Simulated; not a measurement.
```xyz
10

B     0.2893   -1.1030   -0.4214
C     0.8171    0.4043   -0.5632
O     1.7151    1.0192   -1.0637
C    -0.3396    0.9810    0.2746
O    -1.0072   -0.3182    0.4143
H    -0.1918   -1.6495   -1.3727
H     0.8436   -1.7982    0.3900
H    -0.0385    1.3804    1.2445
H    -1.0104    1.6710   -0.2378
H    -1.0777   -0.5869    1.3351
```

The species carries charge 0 and has multiplicity 1.

(1) List the r2SCAN/def2-TZVPP orbital energies in eV. (Estimate.)

## Answers

(1) Computed: Occupied: -518.38, -515.47, -275.33, -274.90, -179.98, -29.29, -27.35, -19.87, -16.25, -14.68, -12.79, -12.20, -11.62, -10.72, -9.65, -9.48, -9.27, -7.83, -5.40. Lowest empty: -1.57, -0.71, 0.92, 1.79, 2.24, 2.86, 3.06, 3.29.
